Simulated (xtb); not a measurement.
xtb input (GFN2-xTB):

```bash
xtb mol.xyz --gfn 2 --ohess tight --chrg -1 --uhf 0
```
mol.xyz:
```
16

C     -0.92250889    -1.25801682     1.45255115
Si    -0.27184119    -0.21413709     0.00099705
C     -0.71149831    -1.22277564    -1.58739806
Si    -0.99882609     2.02799507     0.05561906
Si     2.07347415    -0.41053021     0.15836719
H     -2.08237042    -1.23788846     1.36963050
H     -0.65662218    -0.77401964     2.40264330
H     -0.62932002    -2.28756399     1.37343015
H     -0.31822608    -0.78534977    -2.48726150
H     -0.31027885    -2.29293913    -1.53971753
H     -1.76100378    -1.24059035    -1.74895044
H     -0.48648345     2.36815709    -1.38020137
H     -2.43742773     1.63237277    -0.39722450
H      2.53857508    -1.78002094     0.10190970
H      2.83966972     0.32804627    -0.91035780
H      2.60527311     0.16542315     1.43889648
```

Output:

```
           -------------------------------------------------
          |                Calculation Setup                |
           -------------------------------------------------

           -------------------------------------------------
          |                 G F N 2 - x T B                 |
           -------------------------------------------------

        Reference                      10.1021/acs.jctc.8b01176
      * Hamiltonian:
        H0-scaling (s, p, d)           1.850000    2.230000    2.230000
        zeta-weighting                 0.500000
      * Dispersion:
        s8                             2.700000
        a1                             0.520000
        a2                             5.000000
        s9                             5.000000
      * Repulsion:
        kExp                           1.500000    1.000000
        rExp                           1.000000
      * Coulomb:
        alpha                          2.000000
        third order                    shell-resolved
        anisotropic                    true
        a3                             3.000000
        a5                             4.000000
        cn-shift                       1.200000
        cn-exp                         4.000000
        max-rad                        5.000000

          ...................................................
          :                      SETUP                      :
          :.................................................:
          :  # basis functions                  49          :
          :  # atomic orbitals                  46          :
          :  # shells                           24          :
          :  # electrons                        32          :
          :  max. iterations                   250          :
          :  Hamiltonian                  GFN2-xTB          :
          :  restarted?                      false          :
          :  GBSA solvation                  false          :
          :  PC potential                    false          :
          :  electronic temp.          300.0000000     K    :
          :  accuracy                    1.0000000          :
          :  -> integral cutoff          0.2500000E+02      :
          :  -> integral neglect         0.1000000E-07      :
          :  -> SCF convergence          0.1000000E-05 Eh   :
          :  -> wf. convergence          0.1000000E-03 e    :
          :  Broyden damping             0.4000000          :
          :  net charge                         -1          :
          :  unpaired electrons                  0          :
          ...................................................

 iter      E             dE          RMSdq      gap      omega  full diag
   1    -15.1442555 -0.151443E+02  0.683E+00    2.99       0.0  T
   2    -15.2998613 -0.155606E+00  0.721E+00    1.38       1.0  T
   3    -15.3210806 -0.212193E-01  0.554E+00    1.72       1.0  T
   4    -15.2645537  0.565269E-01  0.359E+00    1.98       1.0  T
   5    -15.3241074 -0.595536E-01  0.134E+00    2.03       1.0  T
   6    -15.3255585 -0.145117E-02  0.651E-01    2.23       1.0  T
[...]
  14 Si  14 Si          2     2.3085403     2.3553430     2.2617376

           -------------------------------------------------
          |               Frequency Printout                |
           -------------------------------------------------
 projected vibrational frequencies (cm⁻¹)
eigval :       -0.00    -0.00    -0.00     0.00     0.00     0.00
eigval :       79.63    98.21   102.79   118.13   119.54   128.34
eigval :      183.04   194.26   198.74   351.02   362.64   403.90
eigval :      532.51   535.23   562.37   659.54   684.09   780.68
eigval :      796.45   802.02   813.87   840.33   866.87   907.63
eigval :      921.59  1374.20  1377.53  1534.25  1537.07  1541.24
eigval :     1547.29  1794.47  1821.15  1939.97  2011.36  2036.13
eigval :     2970.77  2977.73  2985.37  2989.87  3003.58  3006.84
 reduced masses (amu)
   1: 18.39   2: 22.74   3: 17.34   4: 19.44   5: 21.99   6: 21.52   7:  1.50   8: 18.52
   9:  2.77  10:  1.81  11: 14.19  12:  5.68  13:  8.19  14: 11.91  15: 14.88  16: 24.67
  17:  6.80  18:  6.42  19:  2.81  20: 21.07  21:  6.37  22: 14.83  23: 15.29  24:  2.75
  25:  4.64  26:  4.29  27:  5.76  28:  3.74  29:  2.02  30:  1.77  31:  2.22  32:  2.98
  33:  2.92  34:  1.63  35:  1.62  36:  1.64  37:  1.63  38:  1.65  39:  1.99  40:  1.92
  41:  1.99  42:  1.51  43:  1.90  44:  1.87  45:  1.86  46:  1.81  47:  1.41  48:  1.45
 IR intensities (km·mol⁻¹)
   1:  1.45   2:  6.85   3:  2.85   4:  2.59   5:  6.58   6:  7.42   7:  0.02   8:  6.09
   9:  0.00  10:  0.24  11:  5.21  12:  2.66  13:  0.25  14:  5.75  15:  2.13  16: 14.72
  17: 41.91  18: 21.90  19: 22.80  20: 29.10  21: 87.94  22: 20.80  23: 30.87  24:  0.23
  25: 11.31  26:323.95  27: 98.74  28:524.20  29:357.54  30:134.42  31:321.06  32:  0.08
  33:  0.72  34:  1.02  35:  2.69  36:  0.01  37:  6.66  38:426.69  39:842.57  40:818.35
  41:700.09  42:301.18  43: 15.65  44:165.31  45: 74.49  46: 92.30  47: 22.74  48: 67.79
 Raman intensities (Ä⁴*amu⁻¹)
   1:  0.00   2:  0.00   3:  0.00   4:  0.00   5:  0.00   6:  0.00   7:  0.00   8:  0.00
   9:  0.00  10:  0.00  11:  0.00  12:  0.00  13:  0.00  14:  0.00  15:  0.00  16:  0.00
  17:  0.00  18:  0.00  19:  0.00  20:  0.00  21:  0.00  22:  0.00  23:  0.00  24:  0.00
  25:  0.00  26:  0.00  27:  0.00  28:  0.00  29:  0.00  30:  0.00  31:  0.00  32:  0.00
  33:  0.00  34:  0.00  35:  0.00  36:  0.00  37:  0.00  38:  0.00  39:  0.00  40:  0.00
  41:  0.00  42:  0.00  43:  0.00  44:  0.00  45:  0.00  46:  0.00  47:  0.00  48:  0.00
 output can be read by thermo (or use thermo option).
 writing <g98.out> molden fake output.
 recommended (thermochemical) frequency scaling factor: 1.0
           -------------------------------------------------
          |             Thermodynamic Functions             |
           -------------------------------------------------

cs  symmetry found (for desy threshold:  0.10E+00) used in thermo

          ...................................................
          :                      SETUP                      :
          :.................................................:
          :  # frequencies                          42      :
          :  # imaginary freq.                       0      :
          :  linear?                             false      :
          :  only rotor calc.                    false      :
          :  symmetry                               cs      :
          :  rotational number                       1      :
          :  scaling factor                  1.0000000      :
          :  rotor cutoff                   50.0000000 cm⁻¹ :
          :  imag. cutoff                  -20.0000000 cm⁻¹ :
          :.................................................:

    mode    ω/cm⁻¹     T·S(HO)/kcal·mol⁻¹    T·S(FR)/kcal·mol⁻¹   T·S(vib)
   ------------------------------------------------------------------------
       1     79.63    -1.16277 ( 86.55%)    -0.91849 ( 13.45%)    -1.12991
       2     98.21    -1.04041 ( 93.70%)    -0.85641 (  6.30%)    -1.02883
       3    102.79    -1.01391 ( 94.70%)    -0.84290 (  5.30%)    -1.00484
Note: The following floating-point exceptions are signalling: IEEE_UNDERFLOW_FLAG IEEE_DENORMAL
normal termination of xtb
       4    118.13    -0.93343 ( 96.89%)    -0.80172 (  3.11%)    -0.92933
       5    119.54    -0.92658 ( 97.03%)    -0.79820 (  2.97%)    -0.92277
       6    128.34    -0.88574 ( 97.75%)    -0.77718 (  2.25%)    -0.88330
       7    183.04    -0.68492 ( 99.45%)    -0.67204 (  0.55%)    -0.68484
       8    194.26    -0.65199 ( 99.56%)    -0.65442 (  0.44%)    -0.65200
       9    198.74    -0.63946 ( 99.60%)    -0.64767 (  0.40%)    -0.63949
   ------------------------------------------------------------------------

   temp. (K)  partition function   enthalpy   heat capacity  entropy
                                   cal/mol     cal/K/mol   cal/K/mol   J/K/mol
 298.15  VIB  0.299E+04             5316.076     31.977     33.522
         ROT  0.396E+06              888.752      2.981     28.596
         INT  0.119E+10             6204.828     34.958     62.117
         TR   0.126E+28             1481.254      4.968     40.227
         TOT                        7686.0823    39.9257   102.3449   428.2110

       T/K    H(0)-H(T)+PV         H(T)/Eh          T*S/Eh         G(T)/Eh
   ------------------------------------------------------------------------
    298.15    0.122486E-01    0.122722E+00    0.486274E-01    0.740946E-01
   ------------------------------------------------------------------------

         :::::::::::::::::::::::::::::::::::::::::::::::::::::
         ::                  THERMODYNAMIC                  ::
         :::::::::::::::::::::::::::::::::::::::::::::::::::::
         :: total free energy         -15.120537796842 Eh   ::
         ::.................................................::
         :: total energy              -15.194632439540 Eh   ::
         :: zero point energy           0.110473450292 Eh   ::
         :: G(RRHO) w/o ZPVE           -0.036378807594 Eh   ::
         :: G(RRHO) contrib.            0.074094642699 Eh   ::
         :::::::::::::::::::::::::::::::::::::::::::::::::::::

optimized geometry written to: xtbopt.xyz

           -------------------------------------------------
          | TOTAL ENERGY              -15.194632439540 Eh   |
          | TOTAL ENTHALPY            -15.071910437504 Eh   |
          | TOTAL FREE ENERGY         -15.120537796842 Eh   |
          | GRADIENT NORM               0.000268974895 Eh/α |
          | HOMO-LUMO GAP               2.147308550661 eV   |
           -------------------------------------------------

------------------------------------------------------------------------
------------------------------------------------------------------------
 total:
 SCF:
 ANC optimizer:
 analytical hessian:
```

It need not be the lowest isomer of its formula. Whether it binds its extra electron was not tested at this geometry.
